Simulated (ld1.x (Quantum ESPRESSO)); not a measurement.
## Pseudopotential generation for Np: TM, BLYP, fully relativistic.

- Element: neptunium (Np)
- Generator: ld1.x (Quantum ESPRESSO) 7.5
- Type: norm-conserving Troullier–Martins (Kleinman–Bylander form)
- Functional: BLYP
- Relativity: fully relativistic
- Frozen core: [Xe] 4f14 5d10
- Valence charge: 15
- Reference configuration: 5f4 6s2 6p6 6d1 7s2 7p0
- Partial waves: 6s (bound): rc 2.05 bohr; 6p (bound): rc 2.95 bohr; 6d (bound): rc 3.80 bohr; 5f (bound): rc 1.70 bohr
- Local potential: all-electron potential smoothed inside 1.35 bohr (lloc = -2)
- Core correction: a·sin(br)/r model core inside 0.85 bohr

Open shells are filled in proportion to 2j + 1 (rel_dist='average').

Occupied shells without a wave of their own: 7s. They enter only through the test configuration that unscreens the potential, and ld1.x also counts them in the model core charge.

All-electron outer shells of the reference configuration (BLYP, scalar-relativistic, ld1.x):

| shell | level (eV) | outermost node (bohr) | outermost maximum (bohr) |
| --- | --- | --- | --- |
| 5p | -217.08 | 0.40 | 0.69 |
| 5d | -104.37 | 0.42 | 0.78 |
| 6s | -49.76 | 0.76 | 1.32 |
| 6p | -23.77 | 0.87 | 1.58 |
| 7s | -4.17 | 1.71 | 3.38 |
| 5f | -4.03 | 0.43 | 1.02 |
| 6d | -2.11 | 1.05 | 2.38 |
| 7p | -1.03 | 2.17 | 5.04 |

Question: Is a potential produced?

Answer: No. ld1.x (Quantum ESPRESSO) 7.5 stopped with "run_pseudo: Errors in PS-KS equation": the pseudo-atom solver did not find the valence states with the expected number of nodes, which is the usual sign of a ghost state. Before that it printed "Warning: n=2, l=0 expected 1 nodes, found 2".

Time and hardware: the calculation behind this lasted 1.5 s of wall time on one thread (processor not recorded).
